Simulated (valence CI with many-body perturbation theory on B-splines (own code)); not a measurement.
## Bh102+: calculated level list

Computed by valence CI with perturbative core correlation (CI+MBPT): three valence electrons over a frozen Dirac-Fock core [He], a basis of 11 s, 11 p, 9 d, 7 f, 5 g, 2 h, 1 i functions for each j, with the one-electron correlation potential Σ1, the two-electron term Σ2, the three-electron term Σ3, Breit, model QED; selected CI, second order for the rest (own B-spline code, finite nucleus).

The last digits are not significant, and no measured levels were compared; by estimate large intervals hold to a few tenths of a per cent, small ones and those within an open d or f shell to about a per cent.

Levels 1 to 45 of 96, with energies above the lowest level, (2s^2 2p1/2) J=1/2. "Leading %" is the weight of the configuration and term that name the level; weights of strongly mixed levels are sums over their largest components and can fall short. In the jj column 3d3/2^4 stands for four electrons in 3d with j = 3/2.

```tsv
No.	Configuration	Term	J	E (eV)	Leading %	g	Second component	Leading jj
1	2s2 2p	2P°	1/2	0	100	0.540		2s^2 2p1/2 (100 %)
2	2s 2p2	4P	1/2	512	46	1.900	33 % 2s 2p2 2S	2s 2p1/2^2 (100 %)
3	2s2 2p	2P°	3/2	8882	99	1.254		2s^2 2p3/2 (99 %)
4	2s 2p2	4P	3/2	9226	89	1.566	8 % 2s 2p2 2D	2s 2p1/2 2p3/2 (100 %)
5	2s 2p2	2D	5/2	9264	66	1.240	34 % 2s 2p2 4P	2s 2p1/2 2p3/2 (100 %)
6	2s 2p2	2D	3/2	9404	60	0.930	40 % 2s 2p2 2P	2s 2p1/2 2p3/2 (100 %)
7	2s 2p2	2P	1/2	9409	67	1.274	33 % 2s 2p2 4P	2s 2p1/2 2p3/2 (100 %)
8	2p3	2P°	3/2	9919	50	1.258	27 % 2p3 2D°	2p1/2^2 2p3/2 (99 %)
9	2s 2p2	4P	5/2	18136	66	1.376	34 % 2s 2p2 2D	2s 2p3/2^2 (100 %)
10	2s 2p2	2S	1/2	18326	67	1.871	22 % 2s 2p2 4P	2s 2p3/2^2 (100 %)
11	2s 2p2	2P	3/2	18329	56	1.129	33 % 2s 2p2 2D	2s 2p3/2^2 (100 %)
12	2p3	4S°	3/2	18707	56	1.397	44 % 2p3 2D°	2p1/2 2p3/2^2 (100 %)
13	2p3	2D°	5/2	18720	100	1.111		2p1/2 2p3/2^2 (100 %)
14	2p3	2P°	1/2	18829	100	0.540		2p1/2 2p3/2^2 (100 %)
15	2s2 3s	2S	1/2	27102	98	1.950		2s^2 3s (98 %)
16	2s2 3p	2P°	1/2	27257	96	0.622		2s^2 3p1/2 (96 %)
17	2s 2p 3s	4P°	1/2	27427	87	2.341	12 % 2s 2p 3s 2P°	2s 2p1/2 3s (99 %)
18	2s 2p 3s	4P°	3/2	27459	56	1.460	44 % 2s 2p 3s 2P°	2s 2p1/2 3s (100 %)
19	2s 2p 3s	2P°	1/2	27530	96	0.571		2s 2p1/2 3s (98 %)
20	2s 2p 3p	4D	1/2	27552	72	0.198	22 % 2s 2p 3p 2P	2s 2p1/2 3p1/2 (100 %)
21	2s 2p 3p	4D	3/2	27581	38	1.015	36 % 2s 2p 3p 2D	2s 2p1/2 3p1/2 (100 %)
22	2p3	2P°	3/2	27688	50	1.251	28 % 2p3 2D°	2p3/2^3 (100 %)
23	2s 2p 3p	4P	1/2	27690	44	1.832	32 % 2s 2p 3p 2S	2s 2p1/2 3p1/2 (99 %)
24	2p2 3s	4P	1/2	28019	44	1.953	32 % 2p2 3s 2S	2p1/2^2 3s (98 %)
25	2p2 3p	2P°	1/2	28129	48	0.614	37 % 2p2 3p 4D°	2p1/2^2 3p1/2 (98 %)
26	2s2 3p	2P°	3/2	29883	98	1.299		2s^2 3p3/2 (98 %)
27	2s2 3d	2D	3/2	29968	98	0.765		2s^2 3d3/2 (98 %)
28	2s 2p 3p	4P	3/2	30205	32	1.379	26 % 2s 2p 3p 4D	2s 2p1/2 3p3/2 (100 %)
29	2s 2p 3p	2D	5/2	30240	43	1.265	40 % 2s 2p 3p 4D	2s 2p1/2 3p3/2 (100 %)
30	2s 2p 3p	2D	3/2	30252	42	1.194	26 % 2s 2p 3p 2P	2s 2p1/2 3p3/2 (100 %)
31	2s 2p 3p	2P	1/2	30257	44	1.353	22 % 2s 2p 3p 2S	2s 2p1/2 3p3/2 (100 %)
32	2s 2p 3d	4F°	3/2	30277	65	0.585	15 % 2s 2p 3d 2D°	2s 2p1/2 3d3/2 (100 %)
33	2s 2p 3d	2F°	5/2	30312	39	0.947	35 % 2s 2p 3d 4F°	2s 2p1/2 3d3/2 (100 %)
34	2s 2p 3d	2P°	3/2	30332	30	1.067	26 % 2s 2p 3d 2D°	2s 2p1/2 3d3/2 (100 %)
35	2s 2p 3d	4D°	1/2	30339	51	0.463	43 % 2s 2p 3d 2P°	2s 2p1/2 3d3/2 (100 %)
36	2s2 3d	2D	5/2	30539	98	1.168		2s^2 3d5/2 (98 %)
37	2p2 3p	2P°	3/2	30774	36	1.294	18 % 2p2 3p 4D°	2p1/2^2 3p3/2 (96 %)
38	2p2 3d	2D	3/2	30842	44	0.764	31 % 2p2 3d 4F	2p1/2^2 3d3/2 (98 %)
39	2s 2p 3d	4P°	5/2	30852	32	1.279	31 % 2s 2p 3d 4D°	2s 2p1/2 3d5/2 (100 %)
40	2s 2p 3d	2F°	7/2	30886	43	1.181	34 % 2s 2p 3d 4F°	2s 2p1/2 3d5/2 (100 %)
41	2s 2p 3d	2F°	5/2	30902	43	1.058	28 % 2s 2p 3d 2D°	2s 2p1/2 3d5/2 (100 %)
42	2s 2p 3d	2P°	3/2	30911	39	1.149	28 % 2s 2p 3d 2D°	2s 2p1/2 3d5/2 (98 %)
43	2p2 3d	2D	5/2	31419	38	1.168	17 % 2p2 3d 4D	2p1/2^2 3d5/2 (98 %)
44	2s2 4s	2S	1/2	36220	98	1.974		2s^2 4s (98 %)
45	2s2 4p	2P°	1/2	36278	98	0.639		2s^2 4p1/2 (98 %)
```

The ionisation energy to 2s2 1S_0 of the next ion comes out as 46871 eV (NIST: 46900 ± 500 eV (theoretical)). All 96 levels together are meant to be complete up to 38342 eV.

The run behind this took 2 min of wall time on one thread of Arm Neoverse V1. The host was shared, so the time is rough.
